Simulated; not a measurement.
In(CNMe)H3 (C2H6InN). Charge 0, multiplicity 1. Geometry r2SCAN-D4/def2-SVP; atoms count from 1.

Cartesian coordinates in Å:
```
In 2.192 0.059 1.466
C 0.199 0.006 0.130
N -0.773 -0.021 -0.517
C -1.946 -0.053 -1.301
H -1.765 0.457 -2.258
H -2.762 0.456 -0.767
H -2.234 -1.096 -1.495
H 1.550 -0.814 2.825
H 2.322 1.789 1.574
H 3.216 -0.784 0.343
```

In the def2 sets In takes a core potential; there is no spin–orbit coupling.

Estimate the Mulliken populations from the PBE0/def2-TZVP orbitals of the program.


```csv
atom,charge (e)
In1,0.25
C2,-0.12
N3,0.06
C4,-0.27
H5,0.18
H6,0.18
H7,0.18
H8,-0.15
H9,-0.15
H10,-0.15
```
Mulliken values depend strongly on the basis.

And the Mayer bond orders between heavy atoms (over 0.3)?

In1–C2 0.39 (2.40 Å); C2–N3 2.54 (1.17 Å); N3–C4 0.91 (1.41 Å).
